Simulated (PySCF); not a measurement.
Geometry (Å), atoms numbered from 1 in this order:
```xyz
17

C     2.440    3.429    0.247
C     2.538    2.227   -0.692
C     1.382    1.249   -0.486
Si    4.212    1.345   -0.505
Si    6.004    2.777   -0.980
Cl    7.766    1.707   -0.699
H     1.475    3.949    0.123
H     3.237    4.169    0.068
H     2.511    3.119    1.303
H     2.505    2.592   -1.735
H     1.425    0.403   -1.190
H     0.411    1.751   -0.627
H     1.389    0.832    0.535
H     4.304    0.172   -1.430
H     4.377    0.850    0.900
H     5.975    3.261   -2.394
H     6.048    3.970   -0.082
```

Geometry: PBE0-D3(BJ)/def2-SVP; GIAO shifts from PySCF 2.14.0 with density-fitted response routines, gas phase, non-relativistic, averaged over equivalent atoms.

At PBE0/pcSseg-1 (178 basis functions, 18 s wall time on 1 thread of an Arm Neoverse V2, shared host):
```csv
atoms,δ (ppm)
C1/C3,22.4
C2,12.8
Si5,-20.1
Si4,-50.1
Cl6,-113.2
H16/H17,5.24
H14/H15,3.82
H7/H8/H9/H11/H12/H13,1.08
H10,0.82
```

Scale: 13C (184.41 ppm), 29Si (351.99 ppm), 1H (31.27 ppm) against TMS; 35Cl (943.27 ppm) against HCl (reference shieldings calculated alike).

**Question.** What do these become at B97-2/pcSseg-1?

**Answer.** 
```tsv
atoms	δ at B97-2/pcSseg-1	change
C1/C3	22.4	+0.0
C2	13.4	+0.6
Si5	-19.4	+0.7
Si4	-48.3	+1.8
Cl6	-114.7	-1.5
H16/H17	5.13	-0.11
H14/H15	3.73	-0.09
H7/H8/H9/H11/H12/H13	1.09	+0.01
H10	0.81	-0.01
```

δ = σ(ref) − σ, references computed at the same level: TMS for 13C (σref 183.69), 29Si (σref 357.41), 1H (σref 31.38); 35Cl (σref 937.79) against HCl.

The largest change is at Si4 (silicon bonded to C, Si, 2 H). Cost: 178 basis functions, 17 s wall time on 1 thread of an Arm Neoverse V2, shared host.
